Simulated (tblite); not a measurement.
C₃H₅O₅S (doublet state).
Geometry (GFN2-xTB, Å), atoms numbered from 1 in this order:
```
atom  x, y, z in Å
C1     2.0049    0.7413   -0.3200
O2     1.3644   -0.1899    0.5339
C3     0.2778   -0.8447    0.0514
C4    -0.8191   -1.1292    1.0705
O5    -2.0158   -0.6695    0.4829
S6    -1.6395    0.3818   -0.6670
O7    -1.2511    1.6190   -0.0862
O8    -2.6136    0.3621   -1.6867
O9    -0.2823   -0.4068   -1.1143
H10    2.8740    1.0910    0.2328
H11    2.3165    0.2649   -1.2531
H12    1.3302    1.5715   -0.5459
H13   -0.6066   -0.5944    2.0034
H14   -0.9404   -2.1976    1.2762
```

Method: GFN2-xTB as coded in tblite; computed harmonic values from a numerical Hessian at the method's own geometry, unscaled. This tight-binding method is rough: wavenumbers can miss measured ones by several per cent, in bad cases by 10 to 20. One conformer, not necessarily the lowest. Open shells enter through the occupations alone, without spin polarisation, and single modes of such species can be off by tens of per cent.

Harmonic wavenumbers (cm⁻¹): 58.9, 99.4, 103.3, 161.5, 201.8, 308.0, 358.1, 393.1, 429.7, 444.4, 540.5, 574.7, 597.2, 688.4, 737.9, 867.2, 967.9, 1026.2, 1054.3, 1107.0, 1124.8, 1125.9, 1144.4, 1174.4, 1233.2, 1279.8, 1332.8, 1385.6, 1435.4, 1435.9, 1452.8, 2901.1, 2926.7, 2956.6, 2967.9, 3036.1.

A = 2765, B = 1311, C = 1098 MHz; mass 152.986 u (most abundant isotopes); point group C1, symmetry number 1; spin multiplicity 2.

Q: Zero-point energy?

A: Half the sum of the wavenumbers: 19816 cm⁻¹ = 56.66 kcal/mol.

Q: Entropy at 273.15 K, 1 bar (ideal gas, RRHO, classical rotation)?

A: Translation 40.58, rotation 28.52, vibration 21.95, spin (R ln 2) 1.38: S = 92.4 cal/(mol K).

Q: And Cp and H(273.15 K) − H(0)?

A: Cp = 31.65 cal/(mol K), of which vibrations give 23.70 (their classical limit is 36 R = 71.5); H(273.15 K) − H(0) = 5.43 kcal/mol without the zero-point energy, 3.26 from vibrations.

Q: Blend soft modes into free rotors: weight 1/[1 + (100 cm⁻¹/ν̃)⁴] for the oscillator and the rest for a rotor with moment μB/(μ + B), μ = h/(8π²ν), B = 10⁻⁴⁴ kg m². What vibrational entropy results?

A: 20.55 cal/(mol K) in place of 21.95, which changes −T·S at 273.15 K by +0.38 kcal/mol.

Q: Which modes carry the vibrational entropy at 273.15 K?

A: 58.9 cm⁻¹: 4.32; 99.4 cm⁻¹: 3.30; 103.3 cm⁻¹: 3.22; 161.5 cm⁻¹: 2.37; 201.8 cm⁻¹: 1.96; 308.0 cm⁻¹: 1.23 cal/(mol K); the other 30 give 5.56 together.

Q: How do the functions run with temperature in this model?

A: 
```json
{"T (K)": "100", "S (cal/(mol K))": "69.1", "Cp (cal/(mol K))": "16.9", "H − H(0) (kcal/mol)": "1.21", "G − H(0) (kcal/mol)": "-5.71", "ln q(vib)": "1.27"}
{"T (K)": "200", "S (cal/(mol K))": "83.5", "Cp (cal/(mol K))": "25.6", "H − H(0) (kcal/mol)": "3.34", "G − H(0) (kcal/mol)": "-13.37", "ln q(vib)": "3.43"}
{"T (K)": "300", "S (cal/(mol K))": "95.5", "Cp (cal/(mol K))": "33.8", "H − H(0) (kcal/mol)": "6.31", "G − H(0) (kcal/mol)": "-22.34", "ln q(vib)": "5.63"}
{"T (K)": "500", "S (cal/(mol K))": "116.2", "Cp (cal/(mol K))": "47.5", "H − H(0) (kcal/mol)": "14.53", "G − H(0) (kcal/mol)": "-43.57", "ln q(vib)": "9.96"}
{"T (K)": "800", "S (cal/(mol K))": "141.5", "Cp (cal/(mol K))": "59.6", "H − H(0) (kcal/mol)": "30.80", "G − H(0) (kcal/mol)": "-82.37", "ln q(vib)": "16.05"}
{"T (K)": "1000", "S (cal/(mol K))": "155.3", "Cp (cal/(mol K))": "64.4", "H − H(0) (kcal/mol)": "43.22", "G − H(0) (kcal/mol)": "-112.08", "ln q(vib)": "19.74"}
```

q(vib) and H(0) count from the zero-point level.

Q: What must be added to the electronic energy to get the Gibbs energy at 273.15 K and 1 bar?

A: ZPE + [H(273.15 K) − H(0)] − T·S = 56.66 + 5.43 − 25.25 = 36.84 kcal/mol.

Hindered rotation and anharmonicity are outside this model. Other conformers, if any are populated, would add a mixing term that is left out. The structure is chiral; the term R ln 2 for an equal mix with its mirror image is left out.

Time: 0.45 s of wall time. Hardware: one thread, Arm Neoverse V1 (aarch64), no GPU, shared host with 32 logical CPUs at a one-minute load of 72. This covers the Hessian and the dipole derivatives.
